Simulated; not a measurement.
Consider the redistribution: `S[SiH2][SiH2][GeH3]` + `C#CB(Cl)Cl` → `ClB(Cl)[SiH2][GeH3]` + `C#C[SiH2]S`.

Calculated with an electronic-structure code (gas phase, PBE0-D4/def2-TZVP geometries, no zero-point term in ΔE). CBS: MP2 limit from def2 TZ/QZ plus the TZ coupled-cluster correction, frozen cores. DFT in def2-TZVPP. B3LYP here is the variant with VWN-RPA as its local correlation; programs differ in this. For Ge outer-core shells are correlated without core-valence functions, which leaves a few kJ/mol of doubt a bond. Scalar relativity is left out up to krypton. Each species was taken in one conformer, which may not be the lowest.

`S[SiH2][SiH2][GeH3]`:

Z-matrix (Å, degrees):
```
Si
Si 1 2.336
S 1 2.145 2 109.7
H 1 1.486 2 112.5 3 115.5
H 1 1.489 2 110.1 3 -123.2
Ge 2 2.381 1 108.8 3 58.2
H 2 1.488 1 109.4 3 -61.5
H 2 1.490 1 111.0 3 178.3
H 3 1.344 1 95.0 2 -52.3
H 6 1.538 2 110.1 1 63.8
H 6 1.537 2 111.7 1 -175.3
H 6 1.540 2 110.1 1 -55.1
```

`C#CB(Cl)Cl`:

```xyz
6

C    -0.747    1.020   -1.092
C    -0.208    0.284   -0.304
B     0.465   -0.636    0.680
Cl    1.701   -1.739    0.143
Cl    0.012   -0.602    2.362
H    -1.224    1.671   -1.789
```

`ClB(Cl)[SiH2][GeH3]`:

```xyz
10

Cl   -1.695    2.266    1.216
B    -0.844    0.772    1.516
Cl    0.026    0.595    3.017
Si   -0.764   -0.661    0.111
Ge    1.143   -0.165   -1.237
H    -1.981   -0.647   -0.743
H    -0.591   -2.005    0.723
H     2.414   -0.168   -0.372
H     0.988    1.223   -1.878
H     1.302   -1.210   -2.354
```

`C#C[SiH2]S`:

Cartesian coordinates in Å:
```
C 2.063 -0.812 -0.809
C 1.088 -0.355 -0.265
Si -0.385 0.332 0.549
S -1.992 0.053 -0.829
H 2.924 -1.217 -1.289
H -0.165 1.770 0.840
H -0.631 -0.389 1.821
H -2.902 0.618 -0.017
```

```csv
level,ΔE (kcal/mol),difference from CCSD(T)/CBS
PBE-D4,8.6,3.1
B3LYP-D4,7.1,1.6
ωB97X-V,6.0,0.5
ωB97M-V,5.8,0.3
B2PLYP,6.1,0.6
r2SCAN,7.3,1.8
PBE0,7.7,2.2
B3LYP,6.6,1.1
HF/def2-TZVPP,4.6,-0.9
MP2/def2-TZVPP,5.7,0.2
SCS-MP2/def2-TZVPP,5.1,-0.4
CCSD/def2-TZVPP,5.6,0.1
CCSD(T)/def2-TZVPP,5.8,0.3
MP2/def2-QZVPP,5.5,0.0
SCS-MP2/def2-QZVPP,4.9,-0.6
CCSD/CBS(def2),5.2,-0.3
CCSD(T)/CBS,5.5,0
```

Largest T1 diagnostic among the species: 0.013.

In def2-TZVPP, CCSD(T) changes the Hartree–Fock value by +1.2 kcal/mol (the triples alone add +0.2 kcal/mol) and MP2 changes it by +1.1 kcal/mol.

CCSD(T)/CBS has its own doubt, a few kJ/mol and more with outer-core shells, so smaller differences from it don't rank the levels.

Wall times of runs on species here (6 to 12 atoms): PBE-D4/def2-TZVPP single point (4 runs), 1.6 to 3.1 s each on 2 to 4 threads, plus one NVIDIA H100 GPU for one of the runs; wB97X-V/def2-TZVPP single point (4 runs), 2.4 to 11 s each on 2 to 4 threads, plus one NVIDIA H100 GPU for one of the runs; MP2/def2-QZVPP single point (4 runs), 4.2 to 28 s each on 2 to 4 threads, plus one NVIDIA H100 GPU for one of the runs; PBE0-D4/def2-TZVP vibrational analysis (2 runs), 63 s to 2 min each on 2 to 4 threads. They ran on various AMD EPYC, Arm Neoverse and Intel Xeon processors. The hosts and some GPUs were shared, and the program was a development build.
